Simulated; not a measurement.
Mc33+, 82 electrons, occupied as [Kr] 4d10 4f14 5s2 5p(1/2: 2, 3/2: 3) 5d10 5f(5/2: 5, 7/2: 0) (not the ground configuration).

Calculated with a radial shooting solver on a logarithmic mesh with Libxc functionals: Dirac Kohn-Sham, PBE, spin-unpolarised, spherical densities, finite nucleus; Fermi nuclear charge, rms radius 6.1 fm (estimated from 0.836 A^(1/3) + 0.57 fm).

Energy parts (eV):
total: -1373897.64
kinetic: 2030902.92
electron-nucleus: -3787345.42
Hartree: 401624.17
exchange-correlation: -19079.30

Orbitals (lengths in bohr, moments of r in powers of bohr; <r^-3> diverges for s and p1/2):
| orbital | occ. | eigenvalue (eV) | <r^-3> |
|---|---|---|---|
| 1s1/2 | 2 | -206877.9 | - |
| 2s1/2 | 2 | -43376.40 | - |
| 2p1/2 | 2 | -42436.00 | - |
| 2p3/2 | 4 | -29784.98 | 82260 |
| 3s1/2 | 2 | -12404.75 | - |
| 3p1/2 | 2 | -11914.84 | - |
| 3p3/2 | 4 | -8838.221 | 22700 |
| 3d3/2 | 4 | -8042.950 | 4121 |
| 3d5/2 | 6 | -7536.118 | 2673 |
| 4s1/2 | 2 | -4260.021 | - |
| 4p1/2 | 2 | -4013.482 | - |
| 4p3/2 | 4 | -3121.410 | 6818 |
| 4d3/2 | 4 | -2732.568 | 1221 |
| 4d5/2 | 6 | -2592.111 | 762.2 |
| 4f5/2 | 6 | -2085.485 | 210.4 |
| 4f7/2 | 8 | -2043.382 | 189.5 |
| 5s1/2 | 2 | -1787.359 | - |
| 5p1/2 | 2 | -1672.772 | - |
| 5p3/2 | 3 | -1392.396 | 2199 |
| 5d3/2 | 4 | -1219.390 | 375.6 |
| 5d5/2 | 6 | -1176.789 | 234.4 |
| 5f5/2 | 5 | -964.1422 | 58.08 |
| 5f7/2 | 0 | -952.6495 | 52.38 |

The highest occupied level is 5f5/2 at -964.14 eV. The electron density at the nucleus is 4.606e+07 e/bohr^3. The density falls to 0.001 e/bohr^3 at r = 1.38 bohr.

The calculation behind this took 0.21 s on one thread (processor not recorded).
